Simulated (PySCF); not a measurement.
Po²⁺ (polonium, charge +2): PBE0 calculation

Configuration: [Xe] 4f14 5d10 6s2 6p2, high-spin 3P determinant. Calculation: PySCF 2.14, in x2c-TZVPPall with one added diffuse shell each of s, p, d, f type (12s8p7d4f, 99 functions); the spin-free X2C one-electron Hamiltonian (Gaussian nucleus).

```json
{"Total energy": "-22196.60 hartree", "One-electron energy": "-30263.06 hartree", "Hartree (Coulomb) energy": "8478.13 hartree", "Exchange-correlation energy": "-411.66 hartree", "⟨S²⟩": "2.0019", "⟨L²⟩": "2.004", "Sum of ⟨r⟩": "44.39 bohr", "Sum of ⟨r²⟩": "52.35 bohr²", "Traceless quadrupole moment −½Σ⟨3z² − r²⟩ along its main axis": "2.66 e·bohr²", "Langevin diamagnetic susceptibility": "-41.5 ×10⁻⁶ cm³/mol", "Time after the integrals": "about 6 core-seconds"}
```

| shell | electrons | mean orbital energy (hartree) | spread (hartree) | rms radius, mean of both spins (bohr) |
| --- | --- | --- | --- | --- |
| 1s α | 1 | -3420.41746 | 0 | 0.0175 |
| 1s β | 1 | -3420.41563 | 0 | 0.0175 |
| 2s α | 1 | -619.26087 | 0 | 0.0706 |
| 2s β | 1 | -619.26025 | 0 | 0.0706 |
| 2p α | 3 | -531.39256 | 0.00092 | 0.0654 |
| 2p β | 3 | -531.39115 | 0.00241 | 0.0654 |
| 3s α | 1 | -151.52281 | 0 | 0.180 |
| 3s β | 1 | -151.52153 | 0 | 0.180 |
| 3p α | 3 | -126.27759 | 0.00332 | 0.183 |
| 3p β | 3 | -126.27590 | 0.00510 | 0.183 |
| 3d α | 5 | -99.90614 | 0.00358 | 0.168 |
| 3d β | 5 | -99.90514 | 0.00450 | 0.168 |
| 4s α | 1 | -36.13726 | 0 | 0.393 |
| 4s β | 1 | -36.13486 | 0 | 0.393 |
| 4p α | 3 | -27.78114 | 0.00755 | 0.420 |
| 4p β | 3 | -27.77840 | 0.01052 | 0.420 |
| 4d α | 5 | -17.94120 | 0.00864 | 0.445 |
| 4d β | 5 | -17.93914 | 0.01044 | 0.445 |
| 4f α | 7 | -7.29225 | 0.00957 | 0.467 |
| 4f β | 7 | -7.29020 | 0.01139 | 0.467 |
| 5s α | 1 | -7.21383 | 0 | 0.860 |
| 5s β | 1 | -7.20704 | 0 | 0.860 |
| 5p α | 3 | -4.79797 | 0.01650 | 0.976 |
| 5p β | 3 | -4.79135 | 0.02403 | 0.976 |
| 5d α | 5 | -1.99165 | 0.02005 | 1.25 |
| 5d β | 5 | -1.97956 | 0.02970 | 1.25 |
| 6s α | 1 | -1.33124 | 0 | 2.10 |
| 6s β | 1 | -1.25347 | 0 | 2.10 |
| 6p α | 2 | -0.84881 | 0 | 2.61 |

Spin-orbit coupling is strong in this species (close to jj coupling), so the high-spin LS determinant is a model state, not a physical level.

Densities and radii are taken from the X2C orbitals without a picture-change correction, which distorts them close to the nucleus.
